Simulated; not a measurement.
All-electron atom: Cm in [Rn] 5f7 7s2 7d1 (not the ground configuration). Calculated with a radial shooting solver on a logarithmic mesh with Libxc functionals: scalar-relativistic Kohn-Sham, exchange-only LDA, spin-polarised, spherical densities, point nucleus; open shells are filled with parallel spins first (spin-orbit coupling, left out, can overturn this in heavy ions).

Unscreened Slater integrals over Kohn-Sham orbitals (hartree). They are taken over the spin-up orbitals. Empty in this configuration: 6d.

integral       value
F0(7d,7d)   0.077400
F2(7d,7d)   0.042186
F4(7d,7d)   0.028157
F0(7d,7s)   0.098138
G2(7d,7s)  0.0027792
F0(7d,5f)    0.10196
F2(7d,5f)  0.0055519
F4(7d,5f)  0.0021095
G1(7d,5f)  0.0019346
G3(7d,5f)  0.0015812
G5(7d,5f)  0.0012259
F0(7d,6p)    0.10131
F2(7d,6p)  0.0080491
G1(7d,6p)  0.0049865
G3(7d,6p)  0.0032545
F0(7d,6d)   0.099428
F2(7d,6d)   0.013329
F4(7d,6d)  0.0048261
G0(7d,6d)  0.0029162
G2(7d,6d)  0.0034399
G4(7d,6d)  0.0026904
F0(7s,7s)    0.25855
F0(7s,5f)    0.32683
G3(7s,5f)   0.019580
F0(7s,6p)    0.31635
G1(7s,6p)   0.032548
F0(7s,6d)    0.28489
G2(7s,6d)    0.11105
F0(5f,5f)    0.75497
F2(5f,5f)    0.37304
F4(5f,5f)    0.24269
F6(5f,5f)    0.17783
F0(5f,6p)    0.60848
F2(5f,6p)    0.27149
G2(5f,6p)    0.18161
G4(5f,6p)    0.13361
F0(5f,6d)    0.41851
F2(5f,6d)    0.13159
F4(5f,6d)   0.068916
G1(5f,6d)   0.074405
G3(5f,6d)   0.055456
G5(5f,6d)   0.041681
F0(6p,6p)    0.54182
F2(6p,6p)    0.29577
F0(6p,6d)    0.39882
F2(6p,6d)    0.18068
G1(6p,6d)    0.19100
G3(6p,6d)    0.11919
F0(6d,6d)    0.33328
F2(6d,6d)    0.17299
F4(6d,6d)    0.11378

Derived for the open shells (J is the average intra-shell exchange parameter used in DFT+U). 5f: F4/F2 = 0.651, F6/F2 = 0.477, J = (286 F2 + 195 F4 + 250 F6)/6435 = 0.03084 hartree. 7d: Racah B = F2/49 - 5 F4/441 = 0.0005417 hartree, C = 35 F4/441 = 0.002235 hartree, C/B = 4.13, F4/F2 = 0.667, J = (F2 + F4)/14 = 0.005024 hartree.

Timing: the calculation behind this took 0.44 s (wall time) on one thread (processor not recorded).
